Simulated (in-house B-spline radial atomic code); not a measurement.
Checks on a self-consistent run for Po IV (Po3+), [Xe] 4f14 5d10 6s2 (6p3/2)1. Level of theory: Dirac-Hartree-Fock, average of the jj configuration, Fermi nucleus of rms radius 5.5628 fm; calculated with a radial B-spline atomic code at the basis-set limit.

```
orbital  q       ε (Eh)     <1/r>         <r²>  small-component weight
  1s1/2  2  -3445.86399   105.129  0.000335615                 0.10328
  2s1/2  2   -628.46214   26.1207   0.00501522                0.023948
  2p1/2  2   -603.03811   26.0291   0.00352627                0.024007
  2p3/2  4   -512.63659   20.5115   0.00470059                0.020979
  3s1/2  2   -156.07274   9.58214     0.032395               0.0081127
  3p1/2  2   -144.63324    9.4785    0.0294469               0.0080445
  3p3/2  4   -124.07498   8.03846    0.0356855                0.007175
  3d3/2  4   -105.60729   7.91964    0.0272101               0.0070307
  3d5/2  6   -101.30407   7.60387    0.0288977               0.0067986
  4s1/2  2    -38.62392   4.06191     0.154331               0.0027982
  4p1/2  2    -33.59057    3.9498     0.156326               0.0027002
  4p3/2  4    -28.42501   3.47327     0.185281               0.0023928
  4d3/2  4    -20.25380   3.27586     0.190952                0.002183
  4d5/2  6    -19.27980   3.16591     0.200968               0.0020978
  4f5/2  6     -8.59151    2.8383     0.214139               0.0017319
  4f7/2  8     -8.36528   2.79663     0.219941                0.001697
  5s1/2  2     -8.32420   1.68607     0.748192              0.00075043
  5p1/2  2     -6.46832   1.56774     0.849286              0.00066624
  5p3/2  4     -5.44711   1.39912      1.01564              0.00057068
  5d3/2  4     -2.71760   1.15358      1.46804              0.00040444
  5d5/2  6     -2.58516   1.10936      1.57306              0.00037803
  6s1/2  2     -1.74503  0.658129      4.31226              0.00014665
  6p3/2  1     -1.22556  0.513204       6.7087               9.244e-05
```

Electron-electron repulsion V_ee = 8039.9950 hartree.

Q: What total energy follows from the eigenvalues?

A: The eigenvalues count the repulsion twice, so E = Σqε - V_ee = -14189.005 - 8039.995 = -22229.000 hartree; the run printed -22229.000.

Q: Does the Dirac virial theorem hold?

A: For a point nucleus E = -2c²Σq·w, with w the small-component weight. Here Σq·w = 0.59156 and c = 137.0360, so the ratio E/(-2c²Σq·w) is 1.000516; the finite nucleus accounts for the departure from 1.

Q: What diamagnetic shielding (Lamb formula) and susceptibility (Langevin formula) do the radii give?

A: σ = (α²/3)Σq<1/r> = 670.803/(3·137.036²) = 11907 ppm, and χ = -0.79199×10⁻⁶·Σq<r²> = -35.53×10⁻⁶ cm³/mol with Σq<r²> = 44.863 bohr². Both are non-relativistic formulas without the paramagnetism of open shells; for so heavy an element the full relativistic shielding is larger by tens of per cent.

Time and hardware: the run behind this took 2.3 s of wall time on one thread (processor not recorded).
